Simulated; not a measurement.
Q: The mean radii <r> (bohr) of the occupied orbitals of an atom or ion are listed with their occupations. Calculated with a radial shooting solver on a logarithmic mesh with Libxc functionals: scalar-relativistic Kohn-Sham, PBE, spin-unpolarised, spherical densities, point nucleus.

orbital  occ.      <r>
1s          2  0.01196
2s          2  0.05019
2p          6  0.04809
3s          2   0.1288
3p          6   0.1347
3d         10   0.1228
4s          2   0.2613
4p          6   0.2784
4d          7   0.2776

Name the element and its charge.

A: Z = 100, fermium, charge +57: Fm57+ in [Kr] 4d7. The 1s radius gives Z: for a bare nucleus <r> = (2 gamma + 1)/(2Z) with gamma = sqrt(1 - (Z/c)^2), 0.01184 bohr for Z = 100, and screening makes it slightly larger (0.01196 here). The occupations add up to 43, and the charge is Z minus that.

The calculation behind this took 0.12 s of wall time on one thread (processor not recorded).
